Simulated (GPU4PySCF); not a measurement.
Cu(hfac)(CO) (C6HCuF6O3), SMILES C1(=[O]->[Cu](<-[C-]#[O+])[O]C(=C1)C(F)(F)F)C(F)(F)F, multiplicity 1.

Geometry optimised at B3LYP-D3(BJ)/def2-TZVP. The spin state was assumed, not searched. The isomer is the one that the SMILES or the coordinates give; other isomers of the formula were not compared. One conformer was computed; it need not be the lowest.

The numbers are results of GPU4PySCF with TDDFT-M06-2X/def2-SVPD, not measurements.

Vertical excitations. 

```tsv
state	energy (eV)	λ (nm)	f	main pairs
S1	3.85	322	0.000	HOMO−1→LUMO 93 %
S2	4.44	279	0.000	HOMO−1→LUMO+1 79 %, HOMO−5→LUMO+1 19 %
S3	4.61	269	0.244	HOMO→LUMO 96 %
S4	5.04	246	0.000	HOMO→LUMO+1 50 %, HOMO−1→LUMO+2 30 %, HOMO−7→LUMO+1 13 %
S5	5.20	239	0.000	HOMO−2→LUMO 59 %, HOMO−3→LUMO 23 %
S6	5.27	235	0.018	HOMO−2→LUMO+1 77 %, HOMO−3→LUMO+1 19 %
S7	5.35	232	0.033	HOMO−2→LUMO+2 77 %, HOMO−3→LUMO+2 17 %
S8	5.43	229	0.000	HOMO→LUMO+2 74 %, HOMO−7→LUMO+2 24 %
S9	5.52	225	0.190	HOMO→LUMO+1 48 %, HOMO−1→LUMO+2 38 %
S10	5.99	207	0.005	HOMO−6→LUMO+1 53 %, HOMO−3→LUMO+1 26 %, HOMO−4→LUMO+2 14 %
S11	6.01	206	0.004	HOMO−4→LUMO+1 60 %, HOMO−6→LUMO+2 23 %, HOMO−3→LUMO+2 10 %
S12	6.14	202	0.014	HOMO−6→LUMO+2 41 %, HOMO−4→LUMO+1 32 %, HOMO−3→LUMO+2 20 %
T1	2.84	436	0	HOMO→LUMO 99 %
T2	3.63	341	0	HOMO−1→LUMO 91 %
T3	4.37	284	0	HOMO−1→LUMO+2 71 %, HOMO−5→LUMO+2 25 %
T4	4.38	283	0	HOMO−1→LUMO+1 78 %, HOMO−5→LUMO+1 19 %
```
Triplets are in the Tamm–Dancoff approximation, which puts them higher than full response would, so one can lie above its singlet here.
